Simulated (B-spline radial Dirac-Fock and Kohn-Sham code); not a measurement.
## The free berkelium atom: differential elastic cross section for electrons at 100 eV

Calculated with an atomic code on a B-spline grid, using relativistic (Dirac) partial waves in the static field of the Dirac-Fock atom with Furness-McCarthy exchange, without polarisation or absorption potentials. Below a few hundred eV the neglected polarisation potential matters, most of all at small angles.

The run's input, task.json:

```json
{"items": [{
  "Z": 97,
  "q": 0,
  "cfg": [[1, 0, 2], [2, 0, 2], [2, 1, 6], [3, 0, 2], [3, 1, 6], [3, 2, 10], [4, 0, 2], [4, 1, 6], [4, 2, 10], [4, 3, 14], [5, 0, 2], [5, 1, 6], [5, 2, 10], [5, 3, 9], [6, 0, 2], [6, 1, 6], [7, 0, 2]],
  "A": 247,
  "rrms": 5.8153,
  "do": "elastic",
  "energies": [[100, 0]],
  "theta": [0, 1, 2, 3, 5, 7, 10, 15, 20, 25, 30, 40, 50, 60, 70, 80, 90, 100, 110, 120, 130, 140, 150, 160, 170, 180]
}]}
```

Launch: `python xray2_run.py task.json out`

```
θ (°)  dσ/dΩ (a₀²/sr)  Sherman function
    0             173             0.000
    1             172             0.001
    2             168             0.001
    3             161             0.002
    5             141             0.004
    7             117             0.005
   10            80.0             0.008
   15            34.4             0.014
   20            11.8             0.015
   25            2.90            -0.021
   30           0.424            -0.389
   40            1.23            -0.063
   50            1.62             0.067
   60           0.566             0.281
   70          0.0936             0.626
   80           0.556            -0.162
   90           0.770            -0.241
  100           0.473            -0.389
  110           0.614            -0.155
  120            1.35             0.021
  130            1.48             0.073
  140           0.499             0.171
  150           0.133            -0.151
  160            2.28            -0.050
  170            5.97            -0.018
  180            7.83             0.000
```

The total elastic cross section is 33.5 a₀², the first transport cross section 13.2 a₀² and the second, weighted with (3/2) sin²θ, 10.7 a₀². The mean deflection is ⟨1 − cos θ⟩ = 0.395, and 20 % of the collisions scatter beyond 90°.

On this grid of angles the cross section has minima near 30°, 70°, 100°, 150°, from interference among the few low partial waves with large phase shifts.
